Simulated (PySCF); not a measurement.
## Structure revision by computed shifts

A compound C6H14O2Si gives the data below (simulated from a calculation) and was assigned the structure `CCC(=O)[SiH2]OC(C)C`.

13C{1H} NMR (computed): δ 180.3 (C), 52.1 (CH2), 33.8 (C), 30.9 (CH3, 3C).

1H NMR (600 MHz, computed): δ 4.78 (s, 3H), 2.25 (s, 2H), 1.10 (s, 9H).

- GFN2-xTB structure
- σ from GIAO-PBE0/pcSseg-1
- code: PySCF
- rapidly exchanging positions averaged, isolated molecule, no relativistic terms, single conformer

Chemical shifts δ = σref − σ; TMS for 1H (σref 31.72) and 13C (σref 186.93), all at this level.

**Question.** Compare with the shifts computed for the proposed structure, pairing carbons in order of shift.

**Answer.** Atom-mapped SMILES (the numbers label the heavy atoms): `[CH3:1][CH2:2][C:3](=[O:4])[SiH2:5][O:6][CH:7]([CH3:8])[CH3:9]`. Hydrogens are named by the atom that carries them.

| atom | computed for proposal | given list | difference |
| --- | --- | --- | --- |
| C3 | 249.9 | 180.3 | +69.6 |
| C7 | 70.3 | 52.1 | +18.2 |
| C2 | 49.4 | 33.8 | +15.6 |
| C8 | 26.6 | 30.9 | -4.3 |
| C9 | 26.6 | 30.9 | -4.3 |
| C1 | 8.1 | 30.9 | -22.8 |

The rms difference is 31.5 ppm and the largest +69.6 ppm at C3 (carbonyl carbon). The proposal also would give 5 carbon signals, not 4. The carbon types in order of shift don't match either: C, CH, CH2, CH3, CH3, CH3 for the proposal against C, CH2, C, CH3, CH3, CH3 in the data. The proposal doesn't fit.

**Question.** Which isomer fits?

**Answer.** `C(C)(C)(C)CC(=O)O[SiH3]`.

- Carbon types of the structure: 2 × C, 1 × CH2, 3 × CH3, leaving 3 H on heteroatoms.
- δC 180.3: carbonyl carbon.
- δC 52.1: sp3 CH2 α to a carbonyl; α to the electron-withdrawing carbonyl group.
- δC 33.8: quaternary sp3 carbon; saturated and bonded to C and H only.
- δC 30.9: methyl carbon; saturated and bonded to C and H only.

Other isomers checked: CO[SiH](OC)C1CCC1 (rms 53.1 ppm).

The data come from this structure; uniqueness wasn't tested.

Shifts are as computed. Against solution values, carbons near 30 ppm lie about +3 ppm off and those near 130 ppm about +5 ppm. Of 1211 compounds with measured shifts, 218 miss one by over three times the rms of a fit or turn the order of signals round; such compounds aren't used in these exercises. Multiplicities follow the n + 1 count of equivalent neighbours, as no J values were calculated; m marks all less simple cases, F and P coupling included.

Timing: 3 timed runs behind this (PBE0/pcSseg-1 NMR shielding; inputs of 23 atoms) needed 41 to 82 s of wall time each, on one thread of various Arm Neoverse processors. The hosts were shared with other jobs, which can slow a run.
